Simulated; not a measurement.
Consider the redistribution: `C[SiH](C)[NH][AlH2]` + `BOC(C)C` → `BO[SiH](C)C` + `CC(C)[NH][AlH2]`.

Program: an electronic-structure code. Geometries: PBE0-D4/def2-TZVP. ΔE: electronic, gas phase. CBS: MP2 limit from def2 TZ/QZ plus the TZ coupled-cluster correction, frozen cores. Functionals use def2-TZVPP. B3LYP here is the variant with VWN-RPA as its local correlation; programs differ in this. Each species was taken in one conformer, which may not be the lowest.

```tsv
level	ΔE (kJ/mol)	difference from CCSD(T)/CBS
r2SCAN-D4	-30.7	1.8
B3LYP-D4	-32.6	-0.1
r2SCAN	-30.6	1.9
PBE0	-29.8	2.7
SCS-MP2/def2-TZVPP	-34.1	-1.6
CCSD/def2-TZVPP	-32.7	-0.2
CCSD(T)/def2-TZVPP	-31.5	1.0
HF/def2-QZVPP	-35.8	-3.3
HF/CBS(def2)	-35.9	-3.4
CCSD/CBS(def2)	-33.7	-1.2
CCSD(T)/CBS	-32.5	0
```

Largest T1 diagnostic among the species: 0.012.

CCSD(T)/CBS has its own doubt, a few kJ/mol and more with outer-core shells, so smaller differences from it don't rank the levels.

Wall times of runs on species here: CCSD(T)/def2-TZVPP single point (4 runs), 3.6 to 17 min each. They ran on 4 threads of AMD EPYC 7B13 or Arm Neoverse V1 (where recorded). Some shared hosts; development build.
